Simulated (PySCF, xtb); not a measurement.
C3H5FOSi, SMILES FC[Si@@H](O)C#C. Other conformers were not sampled.

Harmonic wavenumbers (cm⁻¹) from GFN2-xTB run with xtb at its own minimum, in rising order: 46, 102, 147, 171, 265, 284, 311, 333, 625, 628, 667, 685, 690, 716, 771, 813, 898, 1034, 1201, 1281, 1445, 2210, 2258, 2956, 2963, 3356, 3672.

What does PBE-D3(BJ)/def2-SVP (PySCF 2.14.0) give at its own minimum? (An estimate is asked for; the answer gives what the named calculation found.)

57, 116, 141, 158, 187, 295, 323, 377, 587, 687, 692, 698, 712, 793, 800, 856, 899, 1041, 1189, 1259, 1402, 2082, 2174, 2950, 3010, 3388, 3767. Paired by order, the mean absolute difference is 36 cm⁻¹ and the zero-point energies are 43.6 and 43.8 kcal/mol.
